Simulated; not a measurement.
The numbers below are computed, except where a source is named.
Excited configurations of the uranium ion U+: one electron is placed in a higher orbital outside [Rn] 5f4. The ground configuration is [Rn] 5f3 7s2. Level of theory: scalar-relativistic Kohn-Sham, PBE, spin-unpolarised, spherical densities, point nucleus (a radial shooting solver on a logarithmic mesh with Libxc functionals). Excitation = E - E(ground); binding = E(ion) - E, where the ion is the core of charge +2; n* = 2/sqrt(2 binding) in atomic units, and the quantum defect is n - n*.

\begin{tabular}{lrrrrr}
outer orbital & excitation (eV) & binding (eV) & quantum defect & eigenvalue (eV) & <r> (bohr) \\ \hline
6d & 2.574 & 9.513 & 3.608 & -6.237 & 3.242 \\
6f & 8.602 & 3.486 & 2.049 & -2.479 & 8.849 \\
7s & 0.701 & 11.386 & 4.814 & -8.702 & 3.885 \\
7p & 4.403 & 7.684 & 4.339 & -5.776 & 5.165 \\
7d & 7.579 & 4.509 & 3.526 & -3.399 & 8.013 \\
7f & 9.738 & 2.350 & 2.187 & -1.777 & 15.08 \\
\end{tabular}

The Delta-SCF ionisation energy is 12.087 eV (NIST Atomic Spectra Database: 11.6 eV, measured). Self-interaction in the functional shifts the binding energies and quantum defects, so they are the method's values and not measured ones. Spin polarisation and multiplet splitting are left out, so open shells lie too high by an amount that depends on their filling. Spin-orbit splitting is averaged out at the scalar-relativistic level.

Beside tabulated values, note that spin-unpolarised runs miss the spin-polarisation part of the exchange energy of open shells, and scalar-relativistic runs lack spin-orbit coupling.

Time and hardware: 8 timed runs behind this took 0.21 to 0.25 s of wall time each (median 0.22 s), on one thread (processor not recorded).
